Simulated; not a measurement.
Redistribution: Si(CH3)(NH2)3 + Si(CH3)3(NH2) → Si(NH2)4 + Si(CH3)4

Species: Si(CH3)(NH2)3, singlet; Si(CH3)3(NH2), singlet; Si(NH2)4, singlet; Si(CH3)4 (tetramethylsilane), singlet. The partners trade CH3 for NH2; both sit on Si, so the bond types are kept.

Shapes, held fixed at every level: PBE0-D4/def2-TZVP. Flexible molecules stand in one conformer, not always the lowest. Programs: an electronic-structure code. Electronic energies: no zero-point or thermal term.

```csv
level,kind,ΔE (kJ/mol),less CCSD(T)/CBS estimate
HF/def2-SVP,Hartree–Fock,-8.5,-0.8
HF/def2-TZVPP,Hartree–Fock,-8.6,-0.9
SPW92/def2-TZVPP,LDA,-6.8,+0.9
PBE-D4/def2-TZVPP,GGA,-6.8,+0.9
r2SCAN-D4/def2-TZVPP,meta-GGA,-7.1,+0.6
wB97M-V/def2-TZVPP,range-separated hybrid,-7.2,+0.5
CCSD(T)/CBS estimate,coupled cluster or CI,-7.7,0.0
```

The highest level, CCSD(T)/CBS estimate, gives ΔE = -7.7 kJ/mol; the levels span -8.6 to -6.8. The column of differences is taken from that level and isn't an error. No measured value is set beside it here. The CBS estimate extrapolates MP2 from def2-TZVPP and def2-QZVPP and adds CCSD(T) − MP2 in the triple-zeta set, cores frozen.

Time and hardware: 27 of the runs behind this (inputs of 13 to 17 atoms) took 1.1 s to 4.4 min of wall time each (median 7.5 s), on 2 to 8 threads of various AMD EPYC, Arm Neoverse and Intel Xeon processors (where recorded), plus one NVIDIA H100 GPU for 6 of the runs. Some hosts and some GPUs were shared, so the times are rough. The program was a development build.
